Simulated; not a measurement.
Reactions of C$_{5}$H$_{11}$NO, SMILES `CC(C)(C)C(N)=O`.

Gas-phase electronic energies from the program, PBE0-D4/def2-TZVP geometries. CBS: MP2 limit from def2 TZ/QZ plus the TZ coupled-cluster correction, frozen cores. This one scheme is used for every species, atoms too. For atomizations the MP2-based limit and the directly extrapolated one differ by several kJ/mol either way, and by 10 to 25 for some Ge, Se and Sn compounds, so smaller differences from it don't rank the levels. Functionals use def2-TZVPP. No spin–orbit coupling; open shells (•) take unrestricted orbitals. Spin–orbit coupling would lower the free atoms: a little for C, O. Elements past krypton have def2 core potentials. For Te, V outer-core shells are correlated without core-valence functions, so the limit isn't a true one: a few kJ/mol of doubt a bond, and 10 to 20 or more in all where bonds break to atoms. Scalar relativity is left out up to krypton. One conformer a species, not always the lowest.

```
                                                                                        reaction  CCSD(T)/CBS(def2) (kJ/mol)
                                                           `CC(C)(C)C(N)=O` → `NC=O` + `C=C(C)C`                           ?
`CC(C)(C)C(N)=O` + `[NH]=[V]([NH2])([NH2])[NH2]` → `C[N]=[V]([NH2])([NH2])[NH2]` + `CC(C)C(N)=O`                           ?
                                  `CC(C)(C)C(N)=O` + `[OH][AlH2]` → `CC(C)(C)[O][AlH2]` + `NC=O`                          51
                                         `CC(C)(C)C(N)=O` + `N#CCCO` → `COCCC#N` + `CC(C)C(N)=O`                          48
                                           `CC(C)(C)C(N)=O` + `CNC` → `CN(C)C(=O)C(C)(C)C` + NH₃                          -2
                    `CC(C)(C)C(N)=O` + `[SiH3][SiH2][TeH]` → `C[Te][SiH2][SiH3]` + `CC(C)C(N)=O`                           ?
                                                       `CC(C)(C)C(N)=O` → 5 C• + 11 H• + N• + O•                        7330
                                                               `CC(C)(C)C(N)=O` → `CCC(=O)N(C)C`                          63
                                               `CC(C)(C)C(N)=O` + `C=N` → `N=CC(N)=O` + `CC(C)C`                         -20
                                       `CC(C)(C)C(N)=O` + `CCCCCC` → `CCCCC(C)C` + `CC(C)C(N)=O`                          -7
```

(1) Fill in the missing values. (An estimate is asked.)

Largest T1 diagnostic: 0.032, for `[NH]=[V]([NH2])([NH2])[NH2]`, so its coupled-cluster energy is less sure.

Answers

(1) Computed: `CC(C)(C)C(N)=O` → `NC=O` + `C=C(C)C`: +115.0 kJ/mol; `CC(C)(C)C(N)=O` + `[NH]=[V]([NH2])([NH2])[NH2]` → `C[N]=[V]([NH2])([NH2])[NH2]` + `CC(C)C(N)=O`: +5.6 kJ/mol; `CC(C)(C)C(N)=O` + `[SiH3][SiH2][TeH]` → `C[Te][SiH2][SiH3]` + `CC(C)C(N)=O`: -6.9 kJ/mol.

Wall-clock times of runs on species here (4 to 24 atoms): PBE0-D4/def2-TZVPP single point (21 runs), 0.3 to 11 s each on 2 to 5 threads, plus one NVIDIA H100 GPU for 8 of the runs; PBE0-D4/def2-TZVP relaxation (21 runs), 1.9 s to 2.8 min each on 2 to 5 threads, plus one NVIDIA H100 GPU for 9 of the runs; CCSD(T)/def2-TZVPP single point (21 runs), 1.6 s to 5.2 min each on 2 to 5 threads, plus one NVIDIA H100 GPU for 9 of the runs; PBE0-D4/def2-TZVP vibrational analysis (13 runs), 7 s to 3.1 min each on 2 to 4 threads, plus one NVIDIA H100 GPU for 3 of the runs. They ran on various AMD EPYC, Arm Neoverse and Intel Xeon processors (where recorded). Some hosts and some GPUs were shared with other jobs. The program was a development build.
